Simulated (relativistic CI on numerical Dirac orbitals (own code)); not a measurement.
Method of calculation: Dirac-Coulomb-Breit CI, separate exchange-only KLI orbitals for each configuration, a model potential for QED, unscaled Slater integrals (own radial code, finite nucleus).

Configuration list (outside the closed core [Kr] 4d10): 4f14 5s2 5p6, 4f14 5s2 5p5 5d, 4f14 5s2 5p5 5f, 4f14 5s 5p6 5d, 4f14 5s2 5p5 5g, 4f14 5s 5p6 5f, 4f14 5s2 5p5 6s, 4f14 5s 5p6 5g, 4f14 5s2 5p5 6p, 4f14 5s2 5p5 6d, 4f14 5s 5p6 6s, 4f13 5s2 5p6 5d, 4f14 5s2 5p5 6f, 4f14 5s 5p6 6p, 4f14 5p6 5d 5f, 4f14 5p6 5d2, 4f14 5p5 5d3, 4f14 5p5 5d2 5f, 4f14 5p5 5d2 5g, 4f14 5p5 5d2 6s, 4f14 5p6 5f2, 4f14 5p5 5d 5f2, 4f14 5p5 5f3, 4f14 5p5 5f2 5g, 4f14 5p5 5f2 6s, 4f14 5p6 5g2, 4f14 5p5 5d 5g2, 4f14 5p5 5f 5g2, 4f14 5p5 5g3, 4f14 5p5 5g2 6s. Double excitations out of closed p, d and f shells are left out; levels of such configurations are missing from the list, as are those of other unlisted configurations, and high levels can miss mixing partners. These lack a partner that the ground configuration has and come out too high: 4f14 5s2 5p5 6p, 4f14 5s2 5p5 6d, 4f13 5s2 5p6 5d, 4f14 5s2 5p5 6f.

At this charge energies of transitions that change n are usually good to better than 1 %, and those within a shell (Δn = 0) to a few per cent.

Outline of the computed level scheme of Mc XLVIII. Lowest level of each configuration: 4f14 5s2 5p6 1S_0 at 0.000 eV; 4f14 5s2 5p5 5d 3P°_0 at 171.210 eV; 4f14 5s2 5p5 5f 3D_1 at 450.700 eV; 4f14 5s2 5p5 6s 3P°_2 at 562.758 eV; 4f14 5s 5p6 5d 3D_1 at 622.661 eV; 4f14 5s2 5p5 6p 3P_1 at 624.569 eV; 4f14 5s2 5p5 5g 3F°_2 at 686.086 eV.

Some strong electric-dipole decays among the lowest 45 levels: 4f14 5s2 5p5 5d 3D°_1 → 4f14 5s2 5p6 1S_0 (1.2e+13 s⁻¹); 4f14 5s 5p6 5d 3D_2 → 4f14 5s2 5p5 5d 3F°_3 (1.1e+13 s⁻¹); 4f14 5s2 5p5 6s 1P°_1 → 4f14 5s2 5p6 1S_0 (7.5e+12 s⁻¹); 4f14 5s 5p6 5d 3D_1 → 4f14 5s2 5p5 5d 3P°_1 (6.5e+12 s⁻¹); 4f14 5s 5p6 5d 3D_3 → 4f14 5s2 5p5 5d 3F°_4 (6.4e+12 s⁻¹); 4f14 5s 5p6 5d 1D_2 → 4f14 5s2 5p5 5d 1D°_2 (4.2e+12 s⁻¹); 4f14 5s2 5p5 6p 3P_1 → 4f14 5s2 5p5 5d 3D°_2 (4.2e+12 s⁻¹); 4f14 5s 5p6 5d 3D_2 → 4f14 5s2 5p5 5d 3D°_2 (3.9e+12 s⁻¹).

LS names give the leading component of a level, which can be under half, so a name can repeat, a term be missing and a line seem to break the LS rules.

Run time: the run behind this took 13 s of wall time on one thread of Arm Neoverse N1. The host was shared with other jobs.
